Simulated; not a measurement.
The numbers below are computed, except where a source is named.
All-electron atom: the uranium ion U38+ in [Kr] 4d10 4f8. Code: a radial shooting solver on a logarithmic mesh with Libxc functionals. Model: Dirac Kohn-Sham, PBE, spin-unpolarised, spherical densities, point nucleus; open shells are shared between the two j in proportion to 2j + 1.

Normalised radial functions P(r) = r R(r) (large component), r in bohr:

r           4s1/2   4f5/2    5p1/2
0.00134    0.3635  0.0000   0.0432
0.001967   0.4477  0.0000   0.0623
0.002911   0.5315  0.0000   0.0922
0.004274   0.5889  0.0000   0.1371
0.006275   0.5821  0.0001   0.2042
0.009213   0.4541  0.0004   0.2988
0.01353    0.1493  0.0015   0.4148
0.01986   -0.3257  0.0054   0.5156
0.02916   -0.7926  0.0194   0.5077
0.04315   -0.8282  0.0663   0.2443
0.06335   -0.0457  0.1979  -0.2942
0.093      1.0901  0.5088  -0.7276
0.1365     1.0135  1.0641  -0.3285
0.2005    -0.8519  1.6885   0.7721
0.2943    -2.1454  1.8638   0.7613
0.4321    -1.3097  1.2688  -0.9283
0.6395    -0.2496  0.4268  -1.5571
0.9388    -0.0117  0.0530  -0.5341
1.378     -0.0001  0.0014  -0.0378

4s1/2: eigenvalue -2692.1 eV, 3 radial nodes at r = 0.0154, 0.0643, 0.172 bohr, <r> = 0.310 bohr, 90 % of the charge inside 0.443 bohr. 4f5/2: eigenvalue -1667.9 eV, 0 radial nodes, <r> = 0.315 bohr, 90 % of the charge inside 0.476 bohr. 5p1/2 (empty): eigenvalue -1327.0 eV, 3 radial nodes at r = 0.0522, 0.154, 0.356 bohr, <r> = 0.577 bohr, 90 % of the charge inside 0.807 bohr.

Run time: the calculation behind this took 0.13 s (wall time) on one thread (processor not recorded).
